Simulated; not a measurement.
Results of a calculation; reference values are marked as such.
Neutral aluminium, 13 electrons, occupied as [Ne] 3s1 3p1 3d1 (not the ground configuration).

Code: a radial shooting solver on a logarithmic mesh with Libxc functionals. Model: scalar-relativistic Kohn-Sham, exchange-only LDA, spin-polarised, spherical densities, finite nucleus; open shells are filled with parallel spins first; Fermi nuclear charge, rms radius 3.061 fm.

Energy parts (eV):
part                  energy
total              -6545.593
kinetic             6568.007
electron-nucleus  -15665.909
Hartree             2999.579
exchange            -447.270

Orbitals (lengths in bohr, moments of r in powers of bohr; <r^-3> diverges for s and p1/2; r(max) is where P^2 peaks; r(90%) holds 90 % of the orbital's charge):
orbital  occ.  eigenvalue (eV)      <r^4>  r(90%)   r(max)   <r^-3>
1s up       1        -1507.661  0.0009962   0.216  0.07863        -
1s down     1        -1507.463  0.0009961   0.216  0.07863        -
2s up       1        -111.2657     0.4288   0.998   0.4982        -
2s down     1        -110.9484     0.4185   0.994   0.4982        -
2p up       3         -73.5006     0.5060    1.03   0.4276    35.69
2p down     3         -73.1245     0.4800    1.02   0.4275    35.88
3s up       1         -11.5353      71.80    3.60    2.003        -
3s down     0          -6.5836      83.93    3.72    1.928        -
3p up       1          -5.8353      190.3    4.59    2.402    1.974
4s up       0          -1.4797       6190    11.0    6.389        -
3p down     0          -1.1366      646.3    6.00    2.444    1.605
4p up       0          -0.6433      22310    15.1    8.831   0.1814
3d up       1          -0.5200      10240    12.5    5.186  0.01780

The highest occupied level is 3d up at -0.520 eV. The configuration is held as typed, so some empty levels lie below it. The density falls to 0.001 e/bohr^3 at r = 4.55 bohr. Summed over all electrons, <r^2> = 89.73 bohr^2, which gives a Langevin (diamagnetic) susceptibility term of -71.1 x 10^-6 cm^3/mol. The electron density at the nucleus is 1488 e/bohr^3 (large components only).

Cost: the run behind this needed 0.13 s of wall time on one thread (processor not recorded).
